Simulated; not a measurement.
**Molecular dynamics of ClH6MgNO**

Input file:

```yaml
crystal:
  periodic: [false, false, false]
  atoms:
    - { symbol: Mg, position_ang: [-0.928611, 0.153059, -0.633922] }
    - { symbol: H, position_ang: [-0.899946, 1.745165, -0.251395] }
    - { symbol: Cl, position_ang: [-1.038969, -0.872175, -2.499006] }
    - { symbol: H, position_ang: [0.633849, -0.353709, 0.721814] }
    - { symbol: "N", position_ang: [-0.275225, -0.987495, 0.841563] }
    - { symbol: H, position_ang: [0.336494, 1.52194, -0.018307] }
    - { symbol: O, position_ang: [1.191338, 0.864418, 0.122222] }
    - { symbol: H, position_ang: [-0.602856, -0.922206, 1.832327] }
    - { symbol: H, position_ang: [-0.037722, -1.993224, 0.68238] }
    - { symbol: H, position_ang: [1.621746, 0.844228, -0.797676] }
basis:
  gaussian: { orbitals: STO-3G }
hamiltonian:
  xc: r2scan
  dispersion: d4
md:
  timestep: 0.5
  n_steps: 200
  ensemble: nve
  temperature: 100.0
  initial_velocities: maxwell_boltzmann
  seed: 10086
```

Run as:

```bash
$ dft run input.yaml --threads 1 --pin off --max-ram 2048MiB --backend cpu --events-out ev --progress --plain --runs-dir out
```

It starts at the highest image of a converged band. Of that band: A structure lower than the last end lies on the path between it and the top, so the climb from that side starts below the end, which may itself be a saddle point or a shallow side well. A vibrational analysis at the climbing image gives one clearly imaginary mode, 320i cm⁻¹: a first-order saddle point.

Output, in part (step lines, the closing report, with atoms numbered from 0):

```
md step     0: t =     0.00 fs  T =   100.0 K  F+E_penalty+E_count = -21349.06703203 eV  E_kin = 0.103408 eV  conserved = -21348.96362403 eV  (19 SCF iters)
[... lines left out ...]
Total energy: -21349.02339490 eV, -784.5621388748 hartree
Atom 0 at    -1.300223     0.078124    -0.585637 Å, force     0.839314    -0.030318     0.282725 eV/Å
Atom 1 at    -0.813607     1.604943    -0.338222 Å, force     0.184545     0.058850     0.145154 eV/Å
Atom 2 at    -0.933291    -0.825142    -2.470653 Å, force    -0.238826    -0.264058    -0.273372 eV/Å
Atom 3 at     0.736346    -0.245734     0.562461 Å, force    -0.053215     0.034020    -0.069638 eV/Å
Atom 4 at    -0.213517    -0.879861     0.782765 Å, force    -0.566020    -0.027750     0.138964 eV/Å
Atom 5 at     0.488616     1.318032    -0.151596 Å, force     0.213506    -0.018781     0.155211 eV/Å
Atom 6 at     1.433280     0.801733     0.068535 Å, force    -0.536956     0.167655    -0.583944 eV/Å
Atom 7 at    -0.425393    -0.756012     1.803568 Å, force     0.014159     0.007584    -0.076674 eV/Å
Atom 8 at    -0.019744    -1.903301     0.688740 Å, force     0.124862    -0.039797    -0.102674 eV/Å
Atom 9 at     1.631558     0.476300    -0.888019 Å, force     0.018632     0.112595     0.384249 eV/Å
Dipole moment:    -0.299211    -0.081799     1.076398 e Å
```

The steps, from the saved trajectory:

| time (fs) | T (K) | potential energy less start (eV) | conserved less start (meV/atom) |
| --- | --- | --- | --- |
| 0 | 100 | 0.000 | 0.00 |
| 3 | 79 | 0.022 | 0.02 |
| 6 | 64 | 0.038 | 0.02 |
| 9 | 54 | 0.048 | 0.01 |
| 12 | 46 | 0.056 | 0.02 |
| 15 | 51 | 0.051 | 0.02 |
| 18 | 65 | 0.036 | 0.01 |
| 21 | 61 | 0.041 | 0.02 |
| 24 | 69 | 0.032 | 0.02 |
| 27 | 76 | 0.025 | 0.01 |
| 30 | 75 | 0.026 | 0.01 |
| 33 | 75 | 0.026 | 0.02 |
| 36 | 68 | 0.033 | 0.02 |
| 39 | 59 | 0.042 | 0.01 |
| 42 | 59 | 0.042 | 0.02 |
| 45 | 67 | 0.034 | 0.02 |
| 48 | 80 | 0.020 | 0.01 |
| 51 | 91 | 0.009 | 0.01 |
| 54 | 88 | 0.013 | 0.03 |
| 57 | 102 | -0.002 | 0.01 |
| 60 | 103 | -0.003 | 0.02 |
| 63 | 95 | 0.005 | 0.02 |
| 66 | 95 | 0.005 | 0.01 |
| 69 | 95 | 0.005 | 0.01 |
| 72 | 93 | 0.008 | 0.03 |
| 75 | 111 | -0.012 | 0.01 |
| 78 | 106 | -0.006 | 0.01 |
| 81 | 89 | 0.012 | 0.02 |
| 84 | 79 | 0.022 | 0.01 |
| 87 | 61 | 0.041 | 0.02 |
| 90 | 54 | 0.048 | 0.02 |
| 93 | 62 | 0.039 | 0.01 |
| 96 | 55 | 0.047 | 0.01 |
| 99 | 55 | 0.047 | 0.02 |

The run went to its last step. The conserved energy stayed within 0.029 meV per atom of its start (net change 0.012 meV per atom), so the integration is sound. A run of 0.1 ps of so small a system gives no equilibrium averages. The orbitals stay closed-shell, which can raise the energy where a bond breaks towards radicals; this wasn't checked here. Limits of this set-up: minimal basis.

Between its relaxed ends the band would form Mg1–H4, Mg1–O7, H2–H6 and break Mg1–H2, H6–O7. These pairs go: Mg1–H4 2.13 → 2.36 Å, Mg1–O7 2.36 → 2.90 Å, H2–H6 1.28 → 1.35 Å, Mg1–H2 1.64 → 1.62 Å, H6–O7 1.09 → 1.10 Å. In the last frame they stand as before the step (other bonds may differ from the relaxed reactants and products). Also parted: Mg1–H6 1.96 → 2.22 Å. It ends as ClH4MgN + H2O. Pairs count as bonded within 1.25 times the sum of covalent radii (0.12 Å more for H–H).

Last frame:

```xyz
10
Properties=species:S:1:pos:R:3
Mg -1.300 0.078 -0.586
H -0.814 1.605 -0.338
Cl -0.933 -0.825 -2.471
H 0.736 -0.246 0.562
N -0.213 -0.880 0.783
H 0.489 1.318 -0.152
O 1.433 0.802 0.069
H -0.425 -0.756 1.804
H -0.020 -1.903 0.689
H 1.632 0.476 -0.888
```

Time of the run: 10 min on 1 thread of Intel(R) Xeon(R) Processor @ 2.70GHz (shared host), peak memory 0.13 GiB.
